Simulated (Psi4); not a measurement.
BeCl2, singlet, geometry from GFN2-xTB (such geometries of metal compounds can be far from the true shape), with bond 3-1 at 1.25 times its length.

Input for Psi4:
```
memory 2 GB

molecule mol {
0 1
  Be    0.000000    0.000000    0.000000
  Cl    0.000000    0.000000    1.762966
  Cl    0.000000    0.000000   -2.203708
}

set basis 6-31g**
set reference rhf
set stability_analysis check
set scf_type pk

energy('scf')
print_variables()
```

Problem. Give the nuclear repulsion energy at the level HF/6-31G** (Psi4).

Solution. 75.2942 Eh

Problem. What number of basis functions does HF/6-31G** give?

Solution. 53

Problem. What total energy does HF/6-31G** give?

Solution. -933.7266 Eh
